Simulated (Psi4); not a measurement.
Cl₂Sn, charge -1, doublet, at a GFN2-xTB geometry (such geometries of metal compounds can be far from the true shape) (a state made from the parent by changing its charge; the spin is typed, not shown lowest) (all electrons, no relativity) (a gas-phase anion, which may not be bound at this level), with bond 2-1 at 3.0 times its length.

Psi4 was given this input:
```
memory 2 GB

molecule {
-1 2
Sn    0.01076359   -0.01024665    0.63912643
Cl    3.67539145    4.69728477   -4.08673331
Cl   -1.26396382   -1.52879329   -0.94362347
}

set {
  basis 3-21g
  reference uhf
  scf_type pk
  stability_analysis check
}

energy('scf')
print_variables()
```

Question: What does this run give for the <S^2>, nuclear repulsion energy, number of basis functions, total energy?

Answer: 
```json
{
 "<S^2>": "0.753",
 "nuclear_repulsion_energy": "254.2960 Eh",
 "number_of_basis_functions": "59",
 "total_energy": "-6911.3953 Eh"
}
```

A gas-phase anion may not be bound at this level; its values then depend on the basis.

These values belong to the state on which the SCF converged, which isn't shown to be the lowest.
